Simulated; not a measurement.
Reactions of `C[CH2][Al]([OH])[O]C`.

Calculated with an electronic-structure code (gas phase, PBE0-D4/def2-TZVP geometries, no zero-point term in ΔE). CCSD(T)/CBS adds triple-zeta CCSD(T) − MP2 to the extrapolated MP2 energy (def2 sets, frozen cores). This one scheme is used for every species, atoms too. For atomizations the MP2-based limit and the directly extrapolated one differ by several kJ/mol either way, and by 10 to 25 for some Ge, Se and Sn compounds, so smaller differences from it don't rank the levels. Open shells (•) are unrestricted, without spin–orbit coupling. Spin–orbit coupling would lower the free atoms: a little for Al, C, O. Bonds to Br are less sure, by a few kJ/mol each and by 10 to 20 or more in all where they break to atoms, as the def2 sets lack core-valence functions. Scalar relativity is left out up to krypton. Each species was taken in one conformer, which may not be the lowest.

| reaction | MP2/CBS(def2) (kJ/mol) |
| --- | --- |
| `C[CH2][Al]([OH])[O]C` + HBr → `C[O][Al]([OH])[Br]` + `CC` | -181 |
| `C[CH2][Al]([OH])[O]C` + H₂ → `C[O][Al]([CH3])[OH]` + CH₄ | -85 |
| `C[CH2][Al]([OH])[O]C` + HCl → `C[O][Al]([OH])[CH2]Cl` + CH₄ | 7 |
| `C[CH2][Al]([OH])[O]C` + H₂S → `C[CH2][Al]([OH])[SH]` + CH₃OH | 15 |
| `C[CH2][Al]([OH])[O]C` → `C[CH2][AlH][OH]` + `C=O` | 255 |
| `C[CH2][Al]([OH])[O]C` → Al• + 3 C• + 9 H• + 2 O• | 5936 |
| `C[CH2][Al]([OH])[O]C` → `[CH2]` (triplet) + `C[CH2][Al]([OH])[OH]` | 379 |
| `C[CH2][Al]([OH])[O]C` + H₂O → `C[O][Al]([OH])[OH]` + `CC` | -147 |
| `C[CH2][Al]([OH])[O]C` + H₂ → `C[CH2][AlH][OH]` + CH₃OH | 127 |
| `C[CH2][Al]([OH])[O]C` + H₂S → `C[CH2][Al]([SH])[O]C` + H₂O | 14 |

Question: Give the CCSD(T)/CBS values in the same order. (Best estimate.)

Answer: The calculation gave: -175, -87, 7, 16, 244, 5839, 372, -144, 119, 16 kJ/mol.

Largest T1 diagnostic: 0.018, for Al•.

Wall times of runs on species here (2 to 15 atoms): PBE0-D4/def2-TZVP relaxation (19 runs), 0.15 to 68 s each on 2 to 4 threads, plus one NVIDIA H100 GPU for 4 of the runs; PBE0-D4/def2-TZVP vibrational analysis (17 runs), 0.15 s to 2.7 min each on 2 to 4 threads, plus one NVIDIA H100 GPU for 2 of the runs. They ran on various AMD EPYC, Arm Neoverse and Intel Xeon processors (where recorded). Some hosts and some GPUs were shared, so the times are rough. The program was a development build.
